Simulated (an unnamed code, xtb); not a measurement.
PBE against PBE0 for C2H6Si, multiplicity 1. Each level is taken at its own relaxed geometries (xtb for GFN2-xTB; the unnamed code for the rest; where no basis is named, def2-TZVP; correlated levels with the program's default frozen cores; DFT functionals carry a dispersion term only where D3 is named).

The structure compared is the lowest at PBE0 among those that both levels reach and that pass the checks made (modes over 15 cm⁻¹, clear bonding, no singlet with degenerate open orbitals and, where defined, T1 under 0.022 for singlets or 0.03 for open shells and <S²> within 0.1 of the pure value). Its geometry at PBE0:

```xyz
9

C     -0.9901    -1.1130     0.4122
Si     1.0088     0.7604    -0.2485
C     -0.7167     0.0804    -0.1079
H     -2.0053    -1.4934     0.4857
H     -0.2075    -1.7654     0.7895
H      1.1376     2.0384     0.5035
H      1.9683    -0.2331     0.3024
H      1.3531     1.0412    -1.6691
H     -1.5484     0.6848    -0.4678
```
Charge 0, spin multiplicity 1.

```tsv
quantity	GFN2-xTB	PBE	PBE0	MP2	PBE − PBE0
C=[SiH]C (Cs) above C=C[SiH3] (Cs) (kcal/mol)	17.9	4.7	6.1	-	-1.4
CC=[SiH2] (Cs) above C=C[SiH3] (Cs) (kcal/mol)	14.0	14.8	16.7	-	-1.9
CC[SiH] (C1) above C=C[SiH3] (Cs) (kcal/mol)	-	21.4	21.5	-	-0.1
C[Si]C (C2) above C=C[SiH3] (Cs) (kcal/mol)	-	7.6	8.0	-	-0.4
C1C[SiH2]1 (C2v) above C=C[SiH3] (Cs) (kcal/mol)	10.2	4.3	3.9	6.3	+0.4
mean C–C bond (Å)	1.324	1.340	1.330	1.340	+0.010
mean C–H bond (Å)	1.081	1.095	1.087	1.086	+0.007
mean C–Si bond (Å)	1.881	1.869	1.860	1.864	+0.009
mean Si–H bond (Å)	1.465	1.497	1.488	1.480	+0.009
highest mode (cm⁻¹)	3096	3126	3214	3245	-88
harmonic zero-point energy (kcal/mol)	40.41	40.61	41.92	42.51	-1.31
```

A dash: that level gave no like point that passes the checks.

Energy differences are electronic, without zero-point terms. The ab initio and DFT runs are restricted. MP2 started from a stationary point reached with PBE0/def2-TZVP. Only some starts were tried; other isomers or loose complexes may lie lower. Modes are matched by rank, not by symmetry. 

PBE0 is itself an approximate functional, so these are differences between two approximations. Differences are taken before rounding.
Bonds are judged by distance (1.2 times the sum of covalent radii, 1.32 for bridging hydrogen, 1.5 where pieces are held stiffly; atoms across a flat four-ring of two O, N, S or halogen bridges, and doubly bridged s-block atoms, are not joined).
